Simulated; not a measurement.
Consider the formal exchange of groups at the Al–C bond: `F[CH](S)[AlH][SiH3]` + `CCCCl` → `[SiH3][AlH][CH2]CCl` + `CC(F)S`.

Gas-phase electronic energies from the program, PBE0-D4/def2-TZVP geometries. CCSD(T)/CBS is the MP2 limit (def2-TZVPP, def2-QZVPP) plus CCSD(T) − MP2 in def2-TZVPP, frozen cores. Functionals use def2-TZVPP. One conformer a species, not always the lowest. Close contacts that the SMILES don't draw, and that count in the energies: Al···S 2.55 Å in `F[CH](S)[AlH][SiH3]`.

`F[CH](S)[AlH][SiH3]`:

```xyz
11

F    -1.764   -1.530    0.936
C    -0.399   -1.543    0.935
S     0.284   -2.066   -0.708
Al    0.814   -0.005    0.689
Si   -0.036    1.871   -0.634
H    -0.045   -2.333    1.605
H    -0.359   -1.125   -1.428
H     2.220   -0.124    1.411
H    -0.613    2.944    0.225
H     1.018    2.498   -1.480
H    -1.121    1.413   -1.553
```

`CCCCl`:

Cartesian coordinates in Å:
```
C 0.493 1.164 -0.301
C 0.543 -0.270 0.193
C -0.766 -1.013 0.057
Cl -2.052 -0.310 1.085
H -0.233 1.748 0.267
H 1.467 1.646 -0.200
H 0.206 1.207 -1.356
H 0.864 -0.302 1.238
H 1.288 -0.836 -0.379
H -0.670 -2.053 0.363
H -1.142 -0.978 -0.967
```

`[SiH3][AlH][CH2]CCl`:

```xyz
13

Si   -0.140    2.045    1.218
Al    1.231    0.070    0.699
C     0.533   -1.300   -0.534
C    -0.833   -1.024   -1.095
Cl   -1.408   -2.319   -2.210
H    -0.461    2.798   -0.031
H    -1.446    1.630    1.811
H     0.502    2.998    2.165
H     2.676   -0.159    1.320
H     1.263   -1.418   -1.344
H     0.540   -2.258    0.002
H    -0.863   -0.106   -1.683
H    -1.595   -0.956   -0.319
```

`CC(F)S`:

Z-matrix (Å, degrees):
```
C
C 1 1.506
H 1 1.090 2 110.4
H 1 1.092 2 110.3 3 120.3
H 1 1.092 2 109.7 3 -120.3
F 2 1.384 1 108.6 3 176.4
S 2 1.800 1 114.3 3 -59.2
H 2 1.094 1 111.4 3 58.9
H 7 1.344 2 96.1 1 -45.3
```

```tsv
level	ΔE (eV)
B2PLYP	-0.06
CCSD/def2-TZVPP	-0.07
MP2/def2-QZVPP	-0.03
HF/CBS(def2)	-0.22
```

Task: What does CCSD(T)/CBS give? (Best estimate.)

Result: Computed: -0.03 eV. The listed levels differ from it by -0.03, -0.04, 0.00, -0.19 eV.

Largest T1 diagnostic among the species: 0.013.

In def2-TZVPP, CCSD(T) changes the Hartree–Fock value by +0.18 eV (the triples alone add +0.04 eV) and MP2 changes it by +0.18 eV. From PBE to PBE0 (25 % exact exchange), in def2-TZVPP and without D4, ΔE moves by −0.04 eV. The D4 term adds +0.04 eV with B3LYP and +0.02 eV with PBE0; it sums over pairs of atoms, weighted by their polarisabilities, and B3LYP, whose exchange is more repulsive, gets the larger term.

B3LYP here is the variant with VWN-RPA as its local correlation; programs differ in this.

CCSD(T)/CBS has its own doubt, a few kJ/mol and more with outer-core shells, so smaller differences from it don't rank the levels.

Wall-clock times of runs on species here (9 to 13 atoms): PBE0-D4/def2-TZVPP single point (4 runs), 3.2 to 7 s each; MP2/def2-QZVPP single point (4 runs), 27 to 46 s each; PBE0-D4/def2-TZVP relaxation (4 runs), 25 to 48 s each; PBE0-D4/def2-TZVP vibrational analysis (3 runs), 2.8 to 4.3 min each; CCSD(T)/def2-TZVPP single point (4 runs), 2.1 to 7.6 min each. They ran on 2 to 4 threads of various Arm Neoverse and Intel Xeon processors. The hosts were shared, so the times are rough. The program was a development build.
